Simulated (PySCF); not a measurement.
This script is equivalent to a calculation on Po³⁺ (polonium, charge +3).

```python
from pyscf import gto, scf, dft, mp, cc
import basis_set_exchange as bse
txt = bse.get_basis("aug-cc-pwCVTZ-PP", elements=["Po"], fmt="nwchem", header=False)
cut = txt.index("\nECP")
mol = gto.M(atom="Po 0 0 0", charge=3, spin=1, symmetry="D2h",
            basis=gto.basis.parse(txt[:cut]),
            ecp={"Po": gto.basis.parse_ecp(txt[cut:])})
mf = scf.UHF(mol)
mf.irrep_nelec = {'Ag': (4, 4), 'B1g': (1, 1), 'B2g': (1, 1), 'B3g': (1, 1), 'B1u': (1, 1), 'B2u': (2, 1), 'B3u': (1, 1)}
mf.kernel()
```

What total energy does it give?

-234.87722 hartree (calculated).

Which occupied shell lies highest, and where?

6p α, at -34.562 eV.

What is ⟨S²⟩, and what would a pure spin state give?

0.755, against 0.75.

Energies and moments cover only the electrons outside the core potential. Spin-orbit coupling, absent here, splits the open shell strongly.
